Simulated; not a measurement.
Reactions of C3H7BO (`CBC(C)=O`).

Gas-phase electronic energies from the program, PBE0-D4/def2-TZVP geometries. CBS: MP2 limit from def2 TZ/QZ plus the TZ coupled-cluster correction, frozen cores. This one scheme is used for every species. Double bonds are as drawn, so ΔE can hold a change between cis and trans. Elements past krypton have def2 core potentials. For Br, Ge, I outer-core shells are correlated without core-valence functions, which leaves a few kJ/mol of doubt a bond. Scalar relativity is left out up to krypton. One conformer a species, not always the lowest. Close contacts that the SMILES don't draw, and that count in the energies: O···B 1.75 Å in `BC(C)=O`.

Problem. Order these by ΔE at CCSD(T)/CBS, lowest first. (An estimate is asked.)
A. `CBC(C)=O` + `[NH2][GeH3]` → `C[NH][GeH3]` + `CBC=O`
B. `CBC(C)=O` + HI → `CBI` + `CC=O`
C. `CBC(C)=O` + H–F → `CBF` + `CC=O`
D. `CBC(C)=O` + `O/C=C/[SiH3]` → `CB/C=C/O` + `CC(=O)[SiH3]`
E. `CBC(C)=O` + `C[S][GeH3]` → `CB[S][GeH3]` + `CC(C)=O`
F. `CBC(C)=O` + `CBO` → `CBOC(C)=O` + `BC`
G. `CBC(C)=O` + `O[SiH](O)Br` → `CO[SiH](O)Br` + `BC(C)=O`
H. `CBC(C)=O` + `C=CB(C)[SiH3]` → `CBB(C)[SiH3]` + `C=CC(C)=O`

Solution. C (-147.2 kJ/mol), E (-138.0 kJ/mol), B (-81.8 kJ/mol), D (-5.9 kJ/mol), F (+5.3 kJ/mol), H (+23.6 kJ/mol), A (+77.9 kJ/mol), G (+102.2 kJ/mol).

Largest T1 diagnostic: 0.017, for `BC(C)=O`.

Wall times of runs on species here (2 to 15 atoms): PBE0-D4/def2-TZVP relaxation (24 runs), 0.76 s to 2.2 min each on 2 to 4 threads, plus one NVIDIA H100 GPU for one of the runs; PBE0-D4/def2-TZVP vibrational analysis (19 runs), 1.2 s to 5.1 min each on 2 to 4 threads. They ran on various AMD EPYC, Arm Neoverse and Intel Xeon processors (where recorded). Some hosts and some GPUs were shared, and the program was a development build.
